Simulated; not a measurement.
The gradient vanishes at this geometry of Ta(O)F3.

```xyz
5

Ta     0.0391    -0.0756    -0.0396
O     -1.0480     1.0260     1.1391
F      1.2364    -0.4307     1.3442
F     -1.4744    -0.6139    -0.9854
F      1.2469     0.0942    -1.4582
```
Charge 0, spin multiplicity 3.

Minimum or saddle, according to PBE0/def2-TZVP with def2 ECPs, unrestricted?

Minimum. Vibrational wavenumbers (cm⁻¹): 118, 127, 146, 158, 197, 648 (the lowest ones). At this point <S²> = 2.00. Spin–orbit coupling is left out, which matters for heavy atoms. The multiplicity was held at 3; other spin states were not compared, and one may lie lower.
